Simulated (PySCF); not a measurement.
# Atomic charges by several schemes

C4HClN4.
Bonds: N1–C2 (triple), C2–C3, C3–N4 (aromatic), N4–C5 (aromatic), C5–N6 (aromatic), N6–C7 (aromatic), C7–Cl8, C7–N9 (aromatic), C3–N9 (aromatic). Hydrogens: H10 on C5.

Density: PBE0/pcSseg-1 (PySCF); schemes: Mulliken, IAO, Hirshfeld and ESP-fitted. Isolated species at its GFN2-xTB geometry, gas phase.

Task: At which atom do the 4 schemes differ most?

Result: At C3: from +0.156 (Hirshfeld) to +1.083 e (ESP-fitted), 0.927 e apart.

Task: Which atoms carry the highest charge in the Mulliken, IAO, Hirshfeld and ESP-fitted schemes?

Result: The schemes don't all agree: Mulliken C7 (+0.359); IAO C3 (+0.249); Hirshfeld C3 (+0.156); ESP-fitted C3 (+1.083).

Task: For which atoms does the sign change between the 4 schemes (beyond +0.03 e in one, beyond −0.03 e in another)?

Result: Cl8.

Task: Give the atomic charges in each scheme.

Result: In e:

```tsv
atom	environment	Mulliken	IAO	Hirshfeld	ESP-fitted
N1	nitrile nitrogen	-0.200	-0.168	-0.160	-0.329
C2	nitrile carbon	+0.199	+0.148	+0.090	+0.145
C3	substituted aromatic carbon	+0.321	+0.249	+0.156	+1.083
N4	pyridine-type nitrogen	-0.394	-0.295	-0.150	-0.919
C5	aromatic CH next to a ring nitrogen	+0.313	+0.157	+0.119	+0.922
N6	pyridine-type nitrogen	-0.385	-0.300	-0.160	-0.861
C7	aromatic C–Cl carbon	+0.359	+0.246	+0.153	+0.858
Cl8	aryl chlorine	+0.009	+0.065	+0.028	-0.049
N9	pyridine-type nitrogen	-0.364	-0.291	-0.155	-0.867
H10	aromatic hydrogen	+0.142	+0.188	+0.079	+0.019
```

Mean size of the charges over all atoms: ESP-fitted 0.605 e, Mulliken 0.269 e, IAO 0.211 e, Hirshfeld 0.125 e. Each set sums to the total charge, 0, to within 0.001 e. The IAO scheme projects the occupied orbitals on a minimal set of polarised atomic orbitals and counts the electrons in each atom's part of it.

Task: Sum the charges by element, for elements with more than one atom.

Result: 
```json
{"element": "N", "atoms": "4", "Mulliken": "-1.343", "IAO": "-1.054", "Hirshfeld": "-0.625", "ESP-fitted": "-2.977"}
{"element": "C", "atoms": "4", "Mulliken": "+1.192", "IAO": "+0.800", "Hirshfeld": "+0.517", "ESP-fitted": "+3.008"}
```

Task: How many electrons does the IAO scheme count on C2?

Result: Z − q = 6 − (+0.148) = 5.852.

The PBE0/pcSseg-1 NMR shielding run behind this (10 atoms in its input) needed 22 s (wall time) on one thread (processor not recorded).
